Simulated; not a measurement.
Results of a calculation; reference values are marked as such.
Problem. Isoelectronic series with 14 electrons, all held in the configuration [Ne] 3s2 3p2, which need not be the ground one along the series. Code: a radial shooting solver on a logarithmic mesh with Libxc functionals. Model: Dirac Kohn-Sham, PBE, spin-unpolarised, spherical densities, finite nucleus; open shells fill j = l - 1/2 first; Fermi nuclear charge, rms radius of each element as measured or else 0.836 A^(1/3) + 0.57 fm. Total energies (hartree) and mean radii <r> (bohr) (* marks an orbital that is empty in some or all of the ions):

ion     E (hartree)  3p3/2*    3p1/2    3s1/2
Ta59+   -11723.4683  0.1873   0.1761   0.1876
Os62+   -12832.3365  0.1787   0.1669   0.1780
Au65+   -14005.2300  0.1707   0.1584   0.1692
Pb68+   -15245.1663  0.1633   0.1505   0.1610
Ra74+   -17940.4875  0.1503   0.1363   0.1462
Pa77+   -19404.9035  0.1444   0.1298   0.1394
Pu80+   -20952.6073  0.1390   0.1237   0.1331
Bk83+   -22592.0200  0.1339   0.1179   0.1271
Fm86+   -24327.6901  0.1291   0.1124   0.1214
Lr89+   -26168.5088  0.1246   0.1072   0.1160
Sg92+   -28124.4588  0.1203   0.1022   0.1108
Mt95+   -30205.5510  0.1163  0.09732   0.1058
Cn98+   -32425.2979  0.1126  0.09265   0.1010
Mc101+  -34800.0839  0.1090  0.08812  0.09638
Og104+  -37348.3637  0.1056  0.08370  0.09191

Estimate the row of At71+.

Solution. E (hartree) -16555.7469; 3p3/2* 0.1566; 3p1/2 0.1432; 3s1/2 0.1533.

Time and hardware: 16 timed runs behind this needed 0.05 s of wall time each, on one thread (processor not recorded).
